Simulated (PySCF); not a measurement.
# What went wrong, or what changed?

The sound run of [Gd(Cp)2]+ (singlet in the valence; each metal's 4f electrons, 7 of them, lie in its core potential, out of spins and levels) uses PySCF 2.14.0, RKS r2SCAN, Gd lcecp-1-SVP with ECP53, C def2-SVP, H def2-SVP; non-relativistic Hamiltonian with scalar-relativistic core potentials where named; density fitting; no spin-orbit coupling, grid (50, 194), threshold 1e-8 and 55 cycles at the relaxed geometry. This run, with dm0 from free metal ions and neutral atoms, differs:

```python
mol = gto.M(atom='''
Gd    -0.02393    -0.75975     0.00023
C      0.00097     1.26298     1.65930
C     -1.14723     0.50025     2.00892
C     -0.70277    -0.73593     2.56181
C      0.71765    -0.73942     2.54353
C      1.15423     0.49379     1.97820
H     -0.00168     2.27714     1.25538
H     -2.18533     0.83286     1.92865
H     -1.34140    -1.51987     2.97795
H      1.36285    -1.52711     2.94217
H      2.19158     0.82101     1.87112
C      0.00805    -0.95076    -2.64811
C     -1.14424    -0.18216    -2.32163
C     -0.71015     1.04747    -1.75441
C      0.71521     1.04365    -1.73712
C      1.15642    -0.18866    -2.29201
H      0.01164    -1.92301    -3.14765
H     -2.18206    -0.46753    -2.51491
H     -1.35295     1.87366    -1.44316
H      1.35481     1.86579    -1.40940
H      2.19717    -0.47986    -2.45885''',
    basis={'Gd': 'lcecp-1-SVP', 'C': 'def2-SVP', 'H': 'def2-SVP'},
    ecp={'Gd': 'lcecp-1-SVP'},
    charge=-2, spin=0)
mf = dft.RKS(mol, xc='R2SCAN')
mf.grids.atom_grid = (50, 194)  # f atoms: unpruned, at least (60, 302)
mf = mf.density_fit()  # fitting sets: Gd AutoAux, C def2-universal-JKFIT, H def2-universal-JKFIT
mf.conv_tol = 1e-08; mf.max_cycle = 93
mf.kernel(dm0)
```

Problem. What was changed, and how did it end?

Solution. The charge was changed. The program refused it. The cycle limit differs too. These settings are unsound on purpose: the numbers aren't the compound's.
```
RuntimeError: Electron number 83 and spin 0 are not consistent
Note mol.spin = 2S = Nalpha - Nbeta, not 2S+1
```

Run from Python with OMP_NUM_THREADS=4; the lines above give its settings.

No frequency check is given that shows the relaxed geometry to be a minimum. An lcecp potential fixes the number of 4f electrons, so in runs with it no electron can move into or out of that shell.

Cost: one of the runs behind this, made with PySCF (21 atoms in its input), took 6.6 min of wall time on 4 threads of Arm Neoverse V2. The host was shared, so the time is rough.
